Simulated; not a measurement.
Results of a calculation; reference values are marked as such.
Question: Ionisation ladder of einsteinium, from Es44+ to Es65+. Each ion is in the ground configuration listed by NIST, and IE = E(next ion) - E(this ion). Code: a radial shooting solver on a logarithmic mesh with Libxc functionals. Model: non-relativistic Kohn-Sham, PBE, spin-polarised, spherical densities, point nucleus; open shells are filled with parallel spins first (spin-orbit coupling, left out, can overturn this in heavy ions); relativity is left out, which matters for an element this heavy.

| species | configuration | IE, Delta-SCF (eV) | -e(HOMO) (eV) | HOMO | <r> HOMO (bohr) |
|---|---|---|---|---|---|
| Es44+ | [Kr] 4d10 4f9 | ? | 2196.3 | 4f down | 0.281 |
| Es45+ | [Kr] 4d10 4f8 | 2312.6 | 2273.6 | 4f down | 0.279 |
| Es46+ | [Kr] 4d10 4f7 | 2410.5 | 2370.5 | 4f up | 0.276 |
| Es47+ | [Kr] 4d10 4f6 | 2491.2 | 2450.7 | 4f up | 0.274 |
| Es48+ | [Kr] 4d10 4f5 | 2572.7 | 2531.8 | 4f up | 0.272 |
| Es49+ | [Kr] 4d10 4f4 | 2655.1 | 2613.7 | 4f up | 0.270 |
| Es50+ | [Kr] 4d10 4f3 | 2738.3 | 2696.5 | 4f up | 0.268 |
| Es51+ | [Kr] 4d10 4f2 | 2822.3 | 2780.2 | 4f up | 0.266 |
| Es52+ | [Kr] 4d10 4f1 | 2907.1 | 2864.6 | 4f up | 0.264 |
| Es53+ | [Kr] 4d10 | 3306.8 | 3268.2 | 4d | 0.290 |
| Es54+ | [Kr] 4d9 | 3384.2 | 3345.5 | 4d down | 0.289 |
| Es55+ | [Kr] 4d8 | 3461.9 | 3423.0 | 4d down | 0.287 |
| Es56+ | [Kr] 4d7 | ? | 3500.9 | 4d down | 0.286 |
| Es57+ | [Kr] 4d6 | 3618.0 | 3579.0 | 4d down | 0.285 |
| Es58+ | [Kr] 4d5 | 3716.8 | 3676.7 | 4d up | 0.283 |
| Es59+ | [Kr] 4d4 | ? | 3757.0 | 4d up | 0.282 |
| Es60+ | [Kr] 4d3 | 3878.0 | 3837.5 | 4d up | 0.280 |
| Es61+ | [Kr] 4d2 | 3958.9 | 3918.4 | 4d up | 0.279 |
| Es62+ | [Kr] 4d1 | 4040.0 | 3999.5 | 4d up | 0.278 |
| Es63+ | [Kr] | ? | 4313.4 | 4p | 0.291 |
| Es64+ | [Ar] 3d10 4s2 4p5 | 4427.9 | 4389.9 | 4p down | 0.290 |
| Es65+ | [Ar] 3d10 4s2 4p4 | 4503.1 | 4465.7 | 4p down | 0.289 |

Estimate the withheld Delta-SCF values.

Answer: Es44+: 2234.9 eV (NIST 2130); Es56+: 3539.9 eV (NIST 3535); Es59+: 3797.2 eV (NIST 3866); Es63+: 4351.7 eV (NIST 4456).

Cost: 23 timed runs behind this needed 0.17 to 0.23 s of wall time each (median 0.2 s), on one thread (processor not recorded).
